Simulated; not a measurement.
The numbers below are computed, except where a source is named.
Isoelectronic series with 4 electrons, all held in the configuration [He] 2s2, which need not be the ground one along the series. Code: a radial shooting solver on a logarithmic mesh with Libxc functionals. Model: non-relativistic Kohn-Sham, r2SCAN, spin-polarised, spherical densities, point nucleus; meta-GGA in the generalised Kohn-Sham scheme. Total energies (hartree) and orbital eigenvalues (Ry):

ion	E (hartree)	2s	1s
Be	-14.64909	-0.42231	-7.98323
Mg8+	-162.02929	-22.77312	-116.0128
Ca16+	-469.42322	-77.17112	-352.1297
Ni24+	-936.81710	-163.5712	-716.2543
Kr32+	-1564.21079	-281.9716	-1208.381
Ru40+	-2351.60432	-432.3720	-1828.510
Te48+	-3298.99777	-614.7724	-2576.639
Nd56+	-4406.3911	-829.1727	-3452.768
Er64+	-5673.7845	-1075.573	-4456.897
Os72+	-7101.1778	-1353.973	-5589.027
Po80+	-8688.5711	-1664.373	-6849.157
U88+	-10435.9643	-2006.774	-8237.287
Fm96+	-12343.3576	-2381.174	-9753.417

Cost: 13 timed runs behind this needed 0.05 to 0.07 s of wall time each (median 0.05 s), on one thread (processor not recorded).
